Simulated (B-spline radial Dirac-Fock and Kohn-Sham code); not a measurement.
**The Mc atom: differential elastic cross section for electrons at 2 keV**

These are calculated numbers from a B-spline atomic structure program; the model is relativistic (Dirac) partial waves in the static field of the Dirac-Fock atom with Furness-McCarthy exchange, without polarisation or absorption potentials.

| θ (°) | dσ/dΩ (Å²/sr) | Sherman function |
| --- | --- | --- |
| 0 | 87.0 | 0.000 |
| 1 | 80.6 | 0.000 |
| 2 | 65.0 | 0.000 |
| 3 | 47.7 | 0.000 |
| 5 | 22.7 | 0.001 |
| 7 | 10.7 | 0.002 |
| 10 | 3.92 | 0.002 |
| 15 | 1.17 | -0.008 |
| 20 | 0.542 | -0.027 |
| 25 | 0.301 | -0.032 |
| 30 | 0.192 | 0.003 |
| 40 | 0.102 | 0.123 |
| 50 | 0.0533 | 0.077 |
| 60 | 0.0253 | -0.298 |
| 70 | 0.0277 | -0.215 |
| 80 | 0.0387 | 0.121 |
| 90 | 0.0272 | 0.366 |
| 100 | 0.00449 | 0.843 |
| 110 | 0.00966 | -0.636 |
| 120 | 0.0409 | -0.236 |
| 130 | 0.0492 | -0.112 |
| 140 | 0.0169 | -0.042 |
| 150 | 0.00338 | -0.249 |
| 160 | 0.0727 | -0.053 |
| 170 | 0.193 | -0.021 |
| 180 | 0.254 | 0.000 |

Question: What integrated cross sections go with this distribution?

Answer: The total elastic cross section is 2.71 Å², the first transport cross section 0.471 Å² and the second, weighted with (3/2) sin²θ, 0.481 Å². The mean deflection is ⟨1 − cos θ⟩ = 0.173, and 7.0 % of the collisions scatter beyond 90°.

On this grid of angles the cross section has minima near 60°, 100°, 150°.
